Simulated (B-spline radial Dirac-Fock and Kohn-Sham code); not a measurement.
Form factor and incoherent scattering function of Th⁵⁷⁺

System: thorium as Th⁵⁷⁺, [Ar] 3d10 4s2 4p3.

The computed values come from an atomic code on a B-spline grid: configuration-average Dirac-Fock orbitals. f₀ is the Fourier transform of the spherical electron density, S the Waller-Hartree incoherent function, and s = sin θ/λ. The electron scattering factor follows from the Mott-Bethe formula f_e = 0.023934 Å⁻¹·(Z − f₀)/s².

```
s (Å⁻¹)      f₀       S  f_e (Å)
      0  33.000   0.000        –
   0.04  32.988   0.012  852.823
   0.05  32.982   0.019  545.870
   0.06  32.974   0.027  379.129
   0.08  32.953   0.049  213.337
    0.1  32.927   0.076  136.598
   0.13  32.877   0.128   80.898
   0.17  32.790   0.219   47.379
   0.21  32.681   0.331   31.108
   0.27  32.476   0.542   18.886
   0.34  32.177   0.846   11.972
   0.44  31.644   1.376    7.214
   0.56  30.856   2.134    4.514
   0.72  29.599   3.289    2.789
   0.91  27.883   4.767    1.795
   1.16  25.436   6.715    1.148
   1.48  22.306   9.032    0.740
   1.89  18.709  11.629    0.478
   2.41  15.028  14.418    0.309
   3.08  11.448  17.387    0.198
   3.93   8.261  20.459    0.127
   5.01   5.997  23.498    0.080
   6.39   4.748  26.194    0.050
```

f₀ starts at the number of electrons, 33, and has fallen to half at s ≈ 2.20 Å⁻¹. The sum of ⟨r²⟩ over the electrons is 0.9896 bohr². For an ion f_e diverges as s goes to zero, because of the net charge.
